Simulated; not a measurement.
`BC=C1CC1` + H₂S → `BS` + `C=C1CC1`  (ligand exchange at a B–C bond)

Isolated molecules relaxed with PBE0-D4/def2-TZVP; ΔE leaves out vibrations. CBS: MP2 limit from def2 TZ/QZ plus the TZ coupled-cluster correction, frozen cores. This one scheme is used for every species. Functionals use def2-TZVPP. B3LYP here is the variant with VWN-RPA as its local correlation; programs differ in this.

`BC=C1CC1`:

```xyz
12

B    -0.401    0.510    2.114
C    -0.351    1.005    0.670
C    -0.007    0.179   -0.320
C     0.399   -1.160   -0.716
C     0.228   -0.039   -1.740
H    -0.125   -0.630    2.353
H    -0.710    1.239    3.013
H    -0.591    2.031    0.396
H     1.407   -1.486   -0.479
H    -0.343   -1.952   -0.697
H     1.121    0.385   -2.188
H    -0.629   -0.081   -2.405
```

H₂S:

Cartesian coordinates in Å:
```
S 0.194 -0.529 0.257
H 0.711 0.302 -0.659
H -0.904 0.227 0.402
```

`BS`:

```xyz
5

B     0.490   -0.169   -0.259
S    -0.991    0.782   -0.133
H     1.149    0.023   -1.233
H     0.800   -0.950    0.584
H    -1.449    0.315    1.041
```

`C=C1CC1`:

Z-matrix (Å, degrees):
```
C
C 1 1.458
C 1 1.528 2 58.4
H 1 1.085 2 118.7 3 106.6
H 1 1.085 2 118.7 3 -106.6
C 2 1.314 1 148.4 3 180.0
H 3 1.085 1 117.7 2 108.3
H 3 1.085 1 117.7 2 -108.3
H 6 1.085 2 121.2 1 0.0
H 6 1.085 2 121.2 1 -180.0
```

```tsv
level	ΔE (kJ/mol)	difference from CCSD(T)/CBS
PBE-D4	-69.3	-2.9
PBE0-D4	-67.3	-0.9
B3LYP-D4	-63.8	2.6
B2PLYP	-66.4	0.0
r2SCAN	-68.3	-1.9
B3LYP	-66.2	0.2
CCSD/def2-TZVPP	-65.8	0.6
HF/def2-QZVPP	-57.8	8.6
MP2/def2-QZVPP	-65.9	0.5
SCS-MP2/def2-QZVPP	-64.7	1.7
CCSD(T)/CBS	-66.4	0
```

Largest T1 diagnostic among the species: 0.015.

In def2-TZVPP, CCSD(T) changes the Hartree–Fock value by −8.3 kJ/mol (the triples alone add −1.3 kJ/mol) and MP2 changes it by −7.9 kJ/mol.

CCSD(T)/CBS has its own doubt, a few kJ/mol and more with outer-core shells, so smaller differences from it don't rank the levels.

Wall-clock times of runs on species here (3 to 12 atoms): PBE0-D4/def2-TZVPP single point (4 runs), 0.25 to 1.9 s each on 2 to 4 threads; B3LYP-D4/def2-TZVPP single point (4 runs), 0.25 to 3.1 s each on 2 to 4 threads; CCSD(T)/def2-QZVPP single point (2 runs), 8 to 12 s each on 2 threads; CCSD(T)/def2-TZVPP single point (4 runs), 0.3 to 90 s each on 2 to 4 threads. They ran on various AMD EPYC and Arm Neoverse processors (where recorded). Some hosts were shared, and the program was a development build.
